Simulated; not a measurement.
## Nudged elastic band run: Cl5FH2OW

Input file:

```yaml
crystal:
  periodic: [false, false, false]
  atoms:
    - { symbol: W, position_ang: [-0.236668, 0.181936, -0.522393] }
    - { symbol: Cl, position_ang: [0.032352, 0.110859, 1.849486] }
    - { symbol: Cl, position_ang: [2.054922, 0.291732, -0.780144] }
    - { symbol: O, position_ang: [-0.358665, 1.965572, -0.278686] }
    - { symbol: H, position_ang: [-0.438976, 2.730576, 0.279336] }
    - { symbol: Cl, position_ang: [-2.534634, -0.018542, -0.283749] }
    - { symbol: Cl, position_ang: [-0.101215, -2.113582, -0.446947] }
    - { symbol: Cl, position_ang: [-0.473055, 0.251516, -2.79804] }
    - { symbol: F, position_ang: [2.265549, -2.370316, 2.631149] }
    - { symbol: H, position_ang: [1.602291, -1.767353, 2.523892] }
basis:
  gaussian: { orbitals: def2-SVP }
hamiltonian:
  xc: hf
neb:
  order_check: false
  images: 5
  f_tol: 0.05
  max_iterations: 60
  final_atoms:
    - { symbol: W, position_ang: [0.73789884, 0.16183108, -0.43971622] }
    - { symbol: Cl, position_ang: [0.92050891, -0.07094587, 2.61668559] }
    - { symbol: Cl, position_ang: [2.89646075, 1.05912466, -0.32881044] }
    - { symbol: O, position_ang: [-0.28546829, 1.63421351, -0.10489297] }
    - { symbol: H, position_ang: [-0.91238816, 2.24274306, 0.24693141] }
    - { symbol: Cl, position_ang: [-2.02836878, -1.27405279, -0.68423736] }
    - { symbol: Cl, position_ang: [-2.70904309, -1.62986367, 1.18744595] }
    - { symbol: Cl, position_ang: [0.49345909, -0.05478623, -2.76033058] }
    - { symbol: F, position_ang: [1.19571544, -1.60411494, -0.06872524] }
    - { symbol: H, position_ang: [1.50312629, -1.2017508, 2.50955384] }
  initial_path:
    images:
      - { positions_ang: [[-0.236668, 0.181936, -0.522393], [0.032352, 0.110859, 1.849486], [2.054922, 0.291732, -0.780144], [-0.358665, 1.965572, -0.278686], [-0.438976, 2.730576, 0.279336], [-2.534634, -0.018542, -0.283749], [-0.101215, -2.113582, -0.446947], [-0.473055, 0.251516, -2.79804], [2.265549, -2.370316, 2.631149], [1.602291, -1.767353, 2.523892]] }
      - { positions_ang: [[-0.15968963, 0.12348248, -0.34582611], [0.04025032, 0.03828166, 2.14774429], [2.16444307, 0.20703796, -0.53520762], [-0.24882973, 1.95863056, -0.15639902], [-0.52042765, 2.58794408, -0.01144687], [-2.488073, -0.02052767, -0.16918259], [-0.05976754, -2.20277895, -0.32873716], [-0.33524372, 0.20285477, -2.6587049], [1.98873915, -2.07294151, 1.95139737], [1.43049972, -1.55958538, 2.2802666]] }
      - { positions_ang: [[-0.08271126, 0.06502896, -0.16925921], [0.04814865, -0.03429569, 2.44600257], [2.27396415, 0.12234393, -0.29027125], [-0.13899447, 1.95168913, -0.03411203], [-0.60187931, 2.44531216, -0.30222974], [-2.44151199, -0.02251334, -0.05461618], [-0.01832008, -2.29197591, -0.21052731], [-0.19743243, 0.15419354, -2.51936979], [1.7119293, -1.77556701, 1.27164574], [1.25870845, -1.35181777, 2.0366412]] }
      - { positions_ang: [[-0.00573288, 0.00657544, 0.00730768], [0.05604697, -0.10687303, 2.74426086], [2.38348522, 0.03764989, -0.04533487], [-0.0291592, 1.94474769, 0.08817495], [-0.68333096, 2.30268025, -0.59301261], [-2.39495099, -0.02449902, 0.05995023], [0.02312737, -2.38117286, -0.09231747], [-0.05962115, 0.10553231, -2.38003469], [1.43511945, -1.47819252, 0.59189412], [1.08691717, -1.14405015, 1.79301581]] }
      - { positions_ang: [[0.24214436, 0.05832732, -0.14170029], [0.34420095, -0.09489731, 2.70173577], [2.55447706, 0.37814148, -0.13982673], [-0.11459556, 1.8412363, 0.02381898], [-0.75968336, 2.28270118, -0.31303127], [-2.27275692, -0.44101694, -0.1881123], [-0.88759611, -2.13073646, 0.33427034], [0.12473893, 0.0520928, -2.50679999], [1.35531811, -1.52016666, 0.37168767], [1.22565354, -1.1632837, 2.03186182]] }
      - { positions_ang: [[0.4900216, 0.1100792, -0.29070825], [0.63235493, -0.08292159, 2.65921068], [2.72546891, 0.71863307, -0.23431858], [-0.20003192, 1.7377249, -0.04053699], [-0.83603576, 2.26272212, -0.03304993], [-2.15056285, -0.85753486, -0.43617483], [-1.7983196, -1.88030007, 0.76085814], [0.30909901, -0.00134672, -2.63356528], [1.27551677, -1.5621408, 0.15148121], [1.36438991, -1.18251725, 2.27070783]] }
      - { positions_ang: [[0.73789884, 0.16183108, -0.43971622], [0.92050891, -0.07094587, 2.61668559], [2.89646075, 1.05912466, -0.32881044], [-0.28546829, 1.63421351, -0.10489297], [-0.91238816, 2.24274306, 0.24693141], [-2.02836878, -1.27405279, -0.68423736], [-2.70904309, -1.62986367, 1.18744595], [0.49345909, -0.05478623, -2.76033058], [1.19571544, -1.60411494, -0.06872524], [1.50312629, -1.2017508, 2.50955384]] }
```

Command:

```bash
$ dft run input.yaml --threads 4 --pin off --max-ram 5120MiB --backend cpu --events-out ev --progress --plain --runs-dir out
```

Output, in part (warnings, iteration lines):

```
NEB end point (image 0): max|allowed force component| = 2.227e-2 eV/Å (the criterion of neb.relax_end_points is 1.000e-2)
NEB end point (image 6): max|allowed force component| = 2.753e-2 eV/Å (the criterion of neb.relax_end_points is 1.000e-2)
NEB iter   1: max|band force component| = 3.580e1 eV/Å  barrier→ = 10.9494 eV  barrier← = 10.0537 eV  Δτ_max = 0.2000 Å  (1785 SCF iters)
NEB iter   2: max|band force component| = 4.340e0 eV/Å  barrier→ = 7.7502 eV  barrier← = 6.8544 eV  Δτ_max = 0.2000 Å  (376 SCF iters)
NEB iter   3: max|band force component| = 9.299e0 eV/Å  barrier→ = 7.3624 eV  barrier← = 6.4667 eV  Δτ_max = 0.1008 Å  (374 SCF iters)
NEB iter   4: max|band force component| = 7.258e0 eV/Å  barrier→ = 4.9855 eV  barrier← = 4.0898 eV  Δτ_max = 0.1001 Å  (312 SCF iters)
NEB iter   5: max|band force component| = 4.207e0 eV/Å  barrier→ = 3.3771 eV  barrier← = 2.4813 eV  Δτ_max = 0.2000 Å  (308 SCF iters)
NEB iter   6: max|band force component| = 1.642e0 eV/Å  barrier→ = 2.2041 eV  barrier← = 1.3084 eV  Δτ_max = 0.2000 Å  (306 SCF iters)
NEB iter   7: max|band force component| = 3.295e0 eV/Å  barrier→ = 1.8518 eV  barrier← = 0.9561 eV  Δτ_max = 0.0998 Å  (315 SCF iters)
NEB iter   8: max|band force component| = 1.588e0 eV/Å  barrier→ = 1.4148 eV  barrier← = 0.5191 eV  Δτ_max = 0.2000 Å  (309 SCF iters)
NEB iter   9: max|band force component| = 9.539e-1 eV/Å  barrier→ = 1.5201 eV  barrier← = 0.6244 eV  Δτ_max = 0.2000 Å  (300 SCF iters)
NEB iter  10: max|band force component| = 9.862e-1 eV/Å  barrier→ = 1.9140 eV  barrier← = 1.0183 eV  Δτ_max = 0.1019 Å  (310 SCF iters)
NEB iter  11: max|band force component| = 1.568e0 eV/Å  barrier→ = 2.2860 eV  barrier← = 1.3902 eV  Δτ_max = 0.0504 Å  (298 SCF iters)
NEB iter  12: max|band force component| = 1.210e0 eV/Å  barrier→ = 2.1849 eV  barrier← = 1.2892 eV  Δτ_max = 0.0504 Å  (299 SCF iters)
NEB iter  13: max|band force component| = 1.200e0 eV/Å  barrier→ = 2.1735 eV  barrier← = 1.2778 eV  Δτ_max = 0.0504 Å  (304 SCF iters)
NEB iter  14: max|band force component| = 1.201e0 eV/Å  barrier→ = 2.1905 eV  barrier← = 1.2948 eV  Δτ_max = 0.0503 Å  (293 SCF iters)
NEB iter  15: max|band force component| = 1.125e0 eV/Å  barrier→ = 2.2084 eV  barrier← = 1.3126 eV  Δτ_max = 0.1021 Å  (293 SCF iters)
NEB iter  16: max|band force component| = 1.069e0 eV/Å  barrier→ = 2.1916 eV  barrier← = 1.2958 eV  Δτ_max = 0.1016 Å  (298 SCF iters)
NEB iter  17: max|band force component| = 1.424e0 eV/Å  barrier→ = 2.0394 eV  barrier← = 1.1436 eV  Δτ_max = 0.0503 Å  (294 SCF iters)
NEB iter  18: max|band force component| = 1.726e0 eV/Å  barrier→ = 1.9273 eV  barrier← = 1.0315 eV  Δτ_max = 0.0502 Å  (291 SCF iters)
NEB iter  19: max|band force component| = 2.018e0 eV/Å  barrier→ = 1.7583 eV  barrier← = 0.8625 eV  Δτ_max = 0.1003 Å  (301 SCF iters)
NEB iter  20: max|band force component| = 1.920e0 eV/Å  barrier→ = 1.3921 eV  barrier← = 0.4964 eV  Δτ_max = 0.1001 Å  (300 SCF iters)
NEB iter  21: max|band force component| = 1.914e0 eV/Å  barrier→ = 1.0805 eV  barrier← = 0.1848 eV  Δτ_max = 0.1002 Å  (290 SCF iters)
NEB iter  22: max|band force component| = 1.792e0 eV/Å  barrier→ = 1.0205 eV  barrier← = 0.1248 eV  Δτ_max = 0.2000 Å  (292 SCF iters)
NEB iter  23: max|band force component| = 1.007e0 eV/Å  barrier→ = 0.9786 eV  barrier← = 0.0828 eV  Δτ_max = 0.2000 Å  (294 SCF iters)
NEB iter  24: max|band force component| = 6.914e-1 eV/Å  barrier→ = 1.0412 eV  barrier← = 0.1455 eV  Δτ_max = 0.2000 Å  (304 SCF iters)
NEB iter  25: max|band force component| = 5.688e-1 eV/Å  barrier→ = 0.9539 eV  barrier← = 0.0581 eV  Δτ_max = 0.2000 Å  (297 SCF iters)
NEB iter  26: max|band force component| = 1.323e0 eV/Å  barrier→ = 0.9466 eV  barrier← = 0.0508 eV  Δτ_max = 0.1004 Å  (296 SCF iters)
NEB iter  27: max|band force component| = 8.416e-1 eV/Å  barrier→ = 0.9465 eV  barrier← = 0.0507 eV  Δτ_max = 0.2000 Å  (296 SCF iters)
NEB iter  28: max|band force component| = 6.868e-1 eV/Å  barrier→ = 1.0081 eV  barrier← = 0.1123 eV  Δτ_max = 0.2000 Å  (304 SCF iters)
NEB iter  29: max|band force component| = 3.458e-1 eV/Å  barrier→ = 1.1541 eV  barrier← = 0.2584 eV  CI = image 4  Δτ_max = 0.2000 Å  (306 SCF iters)
NEB iter  30: max|band force component| = 4.964e-1 eV/Å  barrier→ = 1.1998 eV  barrier← = 0.3040 eV  CI = image 4  Δτ_max = 0.0993 Å  (302 SCF iters)
NEB iter  31: max|band force component| = 4.833e-1 eV/Å  barrier→ = 1.1911 eV  barrier← = 0.2954 eV  CI = image 4  Δτ_max = 0.0999 Å  (300 SCF iters)
NEB iter  32: max|band force component| = 5.807e-1 eV/Å  barrier→ = 1.2167 eV  barrier← = 0.3209 eV  CI = image 4  Δτ_max = 0.1008 Å  (301 SCF iters)
NEB iter  33: max|band force component| = 6.311e-1 eV/Å  barrier→ = 1.2208 eV  barrier← = 0.3251 eV  CI = image 4  Δτ_max = 0.1998 Å  (299 SCF iters)
NEB iter  34: max|band force component| = 7.429e-1 eV/Å  barrier→ = 1.2456 eV  barrier← = 0.3499 eV  CI = image 4  Δτ_max = 0.1978 Å  (306 SCF iters)
NEB iter  35: max|band force component| = 7.593e-1 eV/Å  barrier→ = 1.2697 eV  barrier← = 0.3739 eV  CI = image 4  Δτ_max = 0.1976 Å  (313 SCF iters)
NEB iter  36: max|band force component| = 7.931e-1 eV/Å  barrier→ = 1.2948 eV  barrier← = 0.3990 eV  CI = image 4  Δτ_max = 0.1990 Å  (304 SCF iters)
NEB iter  37: max|band force component| = 1.271e0 eV/Å  barrier→ = 1.3151 eV  barrier← = 0.4194 eV  CI = image 4  Δτ_max = 0.1007 Å  (310 SCF iters)
NEB iter  38: max|band force component| = 9.571e-1 eV/Å  barrier→ = 1.3215 eV  barrier← = 0.4257 eV  CI = image 4  Δτ_max = 0.2000 Å  (295 SCF iters)
NEB iter  39: max|band force component| = 1.119e0 eV/Å  barrier→ = 1.3383 eV  barrier← = 0.4426 eV  CI = image 4  Δτ_max = 0.2000 Å  (307 SCF iters)
NEB iter  40: max|band force component| = 1.345e0 eV/Å  barrier→ = 1.3712 eV  barrier← = 0.4755 eV  CI = image 4  Δτ_max = 0.2000 Å  (301 SCF iters)
NEB iter  41: max|band force component| = 1.523e0 eV/Å  barrier→ = 1.4065 eV  barrier← = 0.5108 eV  CI = image 4  Δτ_max = 0.1972 Å  (297 SCF iters)
NEB iter  42: max|band force component| = 1.699e0 eV/Å  barrier→ = 1.4555 eV  barrier← = 0.5598 eV  CI = image 4  Δτ_max = 0.1976 Å  (297 SCF iters)
NEB iter  43: max|band force component| = 1.788e0 eV/Å  barrier→ = 1.4896 eV  barrier← = 0.5938 eV  CI = image 4  Δτ_max = 0.1967 Å  (298 SCF iters)
NEB iter  44: max|band force component| = 1.995e0 eV/Å  barrier→ = 1.5965 eV  barrier← = 0.7007 eV  CI = image 4  Δτ_max = 0.1965 Å  (301 SCF iters)
NEB iter  45: max|band force component| = 1.987e0 eV/Å  barrier→ = 1.6073 eV  barrier← = 0.7115 eV  CI = image 4  Δτ_max = 0.1995 Å  (307 SCF iters)
NEB iter  46: max|band force component| = 1.937e0 eV/Å  barrier→ = 1.5930 eV  barrier← = 0.6973 eV  CI = image 4  Δτ_max = 0.2000 Å  (304 SCF iters)
NEB iter  47: max|band force component| = 1.924e0 eV/Å  barrier→ = 1.5803 eV  barrier← = 0.6845 eV  CI = image 4  Δτ_max = 0.1999 Å  (305 SCF iters)
NEB iter  48: max|band force component| = 1.971e0 eV/Å  barrier→ = 1.5902 eV  barrier← = 0.6945 eV  CI = image 4  Δτ_max = 0.1983 Å  (307 SCF iters)
NEB iter  49: max|band force component| = 1.987e0 eV/Å  barrier→ = 1.5811 eV  barrier← = 0.6854 eV  CI = image 4  Δτ_max = 0.2000 Å  (308 SCF iters)
NEB iter  50: max|band force component| = 2.196e0 eV/Å  barrier→ = 1.6573 eV  barrier← = 0.7616 eV  CI = image 4  Δτ_max = 0.1974 Å  (305 SCF iters)
NEB iter  51: max|band force component| = 2.167e0 eV/Å  barrier→ = 1.6530 eV  barrier← = 0.7572 eV  CI = image 4  Δτ_max = 0.1968 Å  (297 SCF iters)
NEB iter  52: max|band force component| = 2.191e0 eV/Å  barrier→ = 1.6704 eV  barrier← = 0.7747 eV  CI = image 4  Δτ_max = 0.1967 Å  (298 SCF iters)
NEB iter  53: max|band force component| = 2.040e0 eV/Å  barrier→ = 1.6248 eV  barrier← = 0.7291 eV  CI = image 4  Δτ_max = 0.2000 Å  (303 SCF iters)
NEB iter  54: max|band force component| = 1.958e0 eV/Å  barrier→ = 1.5992 eV  barrier← = 0.7035 eV  CI = image 4  Δτ_max = 0.2000 Å  (298 SCF iters)
NEB iter  55: max|band force component| = 1.723e0 eV/Å  barrier→ = 1.5477 eV  barrier← = 0.6520 eV  CI = image 4  Δτ_max = 0.2000 Å  (303 SCF iters)
NEB iter  56: max|band force component| = 1.853e0 eV/Å  barrier→ = 1.5813 eV  barrier← = 0.6855 eV  CI = image 4  Δτ_max = 0.1950 Å  (302 SCF iters)
NEB iter  57: max|band force component| = 1.912e0 eV/Å  barrier→ = 1.5442 eV  barrier← = 0.6485 eV  CI = image 4  Δτ_max = 0.1947 Å  (304 SCF iters)
NEB iter  58: max|band force component| = 1.966e0 eV/Å  barrier→ = 1.5148 eV  barrier← = 0.6190 eV  CI = image 4  Δτ_max = 0.2000 Å  (297 SCF iters)
NEB iter  59: max|band force component| = 1.823e0 eV/Å  barrier→ = 1.4085 eV  barrier← = 0.5127 eV  CI = image 4  Δτ_max = 0.0919 Å  (301 SCF iters)
NEB iter  60: max|band force component| = 1.006e0 eV/Å  barrier→ = 1.2137 eV  barrier← = 0.3180 eV  CI = image 4  Δτ_max = 0.1960 Å  (296 SCF iters)
Error: NEB band did not converge after 60 iterations: max|band force component| = 1.01e0 eV/Å (threshold 5.0e-2); raise `neb.max_iterations` in a new run, which can start from the last band evaluated (`neb.initial_path`, with `crystal.atoms` and `neb.final_atoms` set to its first and last images), …
```

The run ended unconverged. The band didn't meet its force threshold, so its energies are provisional: the largest band force was still 1.01 eV/Å, and over the last iterations the top moved between 1.21 and 1.51 eV. Neighbouring images lie up to 5.2 Å apart, so the band is torn or far too coarse. Inner images lie below an end point, which means an intermediate or an end that isn't the lowest structure nearby. The orbitals stay closed-shell, which can raise the energy where a bond breaks towards radicals; this wasn't checked here.

Final band (atoms are numbered from 1 in the order of the input):

```
image  path coordinate (Å)  energy (eV)  W1–Cl2 (Å)  W1–Cl6 (Å)  W1–Cl7 (Å)
    0                 0.00         0.00        2.39        2.32        2.30
    1                 5.18         0.01        2.30        2.38        2.30
    2                10.36        -0.32        4.16        2.31        2.30
    3                15.54        -0.61        5.11        2.34        2.31
    4                20.72         1.21        6.35        2.83        4.03
    5                25.64         0.94        4.79        4.29        4.60
    6                30.55         0.90        3.07        3.13        4.21
```

Time of the run: 16 min on 4 threads of Arm Neoverse V2 (shared host), peak memory 0.59 GiB.
